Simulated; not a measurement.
The numbers below are computed, except where a source is named.
Task: At+, configuration [Xe] 4f14 5d10 6s1 6p4 6d1 (not the ground configuration). Level of theory: scalar-relativistic Kohn-Sham, SOGGA, spin-polarised, spherical densities, finite nucleus; open shells are filled with parallel spins first (spin-orbit coupling, left out, can overturn this in heavy ions); Fermi nuclear charge, rms radius 5.5391 fm (a radial shooting solver on a logarithmic mesh with Libxc functionals). Some entries of the table are withheld. Estimate them.

orbital,occ.,eigenvalue (Ry),<1/r> (bohr^-1)
1s up,1,-7044.008,107.2
1s down,1,-7044.001,107.2
2s up,1,-1277.987,25.20
2s down,1,-1277.983,25.20
2p up,3,-1087.722,21.86
2p down,3,-1087.718,21.86
3s up,1,-312.5726,9.334
3s down,1,-312.5685,9.334
3p up,3,-258.5638,8.371
3p down,3,-258.5594,8.371
3d up,5,-205.8365,7.833
3d down,5,-205.8323,7.833
4s up,1,-74.36146,4.039
4s down,1,-74.35475,4.039
4p up,3,-56.66346,3.612
4p down,3,-56.65616,3.612
4d up,5,-36.91657,3.255
4d down,5,-36.90831,3.255
4f up,7,-15.30807,2.883
4f down,7,-15.29903,2.883
5s up,1,-14.70451,1.742
5s down,1,-14.68594,1.743
5p up,3,-9.59346,(1)
5p down,3,-9.57171,(2)
5d up,5,-3.91679,1.172
5d down,5,-3.86881,1.182
6s up,1,(3),0.6829
6s down,0,(4),0.6915
6p up,3,-1.33260,(5)
6p down,1,-1.14635,(6)
6d up,1,-0.40448,0.3181

Result: 
(1) 5p up <1/r> (bohr^-1): 1.499
(2) 5p down <1/r> (bohr^-1): 1.501
(3) 6s up eigenvalue (Ry): -2.36636
(4) 6s down eigenvalue (Ry): -2.19486
(5) 6p up <1/r> (bohr^-1): 0.5362
(6) 6p down <1/r> (bohr^-1): 0.5332

Run time: the calculation behind this took 0.41 s of wall time on one thread (processor not recorded).
